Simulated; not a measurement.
C₃H₇ClSi (`C[C@H]1[SiH2][C@@H]1Cl`). The species carries charge 0 and has multiplicity 1. All single points use the PBE0-D4/def2-TZVP geometry.

```xyz
12

C     0.118   -0.032   -1.589
C    -0.392   -0.305   -0.197
Si    0.646   -0.659    1.307
C    -0.349    0.832    0.827
Cl   -1.856    1.298    1.612
H     0.247   -0.960   -2.149
H     1.086    0.475   -1.570
H    -0.579    0.605   -2.144
H    -1.340   -0.839   -0.167
H     0.109   -1.569    2.337
H     2.121   -0.562    1.239
H     0.188    1.715    0.494
```

What is the dipole moment at ωB97M-V/def2-TZVPP? (Estimate.)

The program gave: 2.11 D, with components (1.58, -0.99, -0.99) D in this frame, pointing from negative to positive charge.

And with PBE, r2SCAN, B3LYP? (Estimate.)

The calculation gave: PBE 1.96 D, r2SCAN 2.10 D, B3LYP 2.09 D.

Give the Mulliken charges with ωB97M-V, B3LYP, PBE in def2-TZVPP. (An estimate is asked.)

Computed: 
| atom | ωB97M-V | B3LYP | PBE |
| --- | --- | --- | --- |
| C1 | -0.28 | -0.23 | -0.24 |
| C2 | -0.19 | -0.12 | -0.08 |
| Si3 | 0.22 | 0.25 | 0.17 |
| C4 | -0.14 | -0.07 | -0.04 |
| Cl5 | -0.11 | -0.16 | -0.15 |
| H6 | 0.11 | 0.09 | 0.09 |
| H7 | 0.08 | 0.07 | 0.07 |
| H8 | 0.11 | 0.09 | 0.09 |
| H9 | 0.11 | 0.09 | 0.08 |
| H10 | 0.00 | -0.05 | -0.04 |
| H11 | -0.01 | -0.06 | -0.05 |
| H12 | 0.12 | 0.10 | 0.10 |

B3LYP here is the variant with VWN-RPA as its local correlation; programs differ in this.

Wall-clock times of runs on this molecule (12 atoms): PBE0-D4/def2-TZVPP single point, 4.1 s; B97M-V/def2-TZVPP single point, 13 s; wB97M-V/def2-TZVPP single point, 16 s; PBE0-D4/def2-TZVP relaxation, 41 s; PBE0-D4/def2-TZVP vibrational analysis, 11 min. They ran on 4 threads (processor not recorded). The program was a development build.
